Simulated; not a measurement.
Values are calculated unless marked as measured or tabulated.
Problem. Species: the actinium ion Ac3+. Configuration: [Rn] (the NIST ground configuration). Level of theory: scalar-relativistic Kohn-Sham, SCAN, spin-polarised, spherical densities, finite nucleus; meta-GGA in the generalised Kohn-Sham scheme; Fermi nuclear charge, rms radius 5.6697 fm (a radial shooting solver on a logarithmic mesh with Libxc functionals). Some entries of the table are withheld. Estimate them.

orbital  occ.  eigenvalue (hartree)  <r^2> (bohr^2)  <r> (bohr)
1s          2                   (1)       0.0002873     0.01433
2s          2                   (2)        0.004307     0.06018
2p          6             -612.2667        0.003790     0.05562
3s          2             -182.9088         0.02757      0.1552
3p          6             -150.1306         0.02924      0.1587
3d         10             -120.0855         0.02434      0.1443
4s          2             -46.34616          0.1285      0.3376
4p          6                   (3)          0.1488      0.3621
4d         10             -24.17947          0.1638      0.3772
4f         14             -11.96018          0.1688         (4)
5s          2             -10.59429          0.5717      0.7154
5p          6              -7.35376          0.7262      0.8045
5d         10              -3.79152           1.049      0.9601
6s          2              -2.31388           2.855       1.600
6p          6              -1.53523           4.105       1.917

Solution. 
(1) 1s eigenvalue (hartree): -3936.991
(2) 2s eigenvalue (hartree): -728.7660
(3) 4p eigenvalue (hartree): -35.58073
(4) 4f <r> (bohr): 0.3788

Timing: the run behind this needed 0.27 s (wall time) on one thread (processor not recorded).
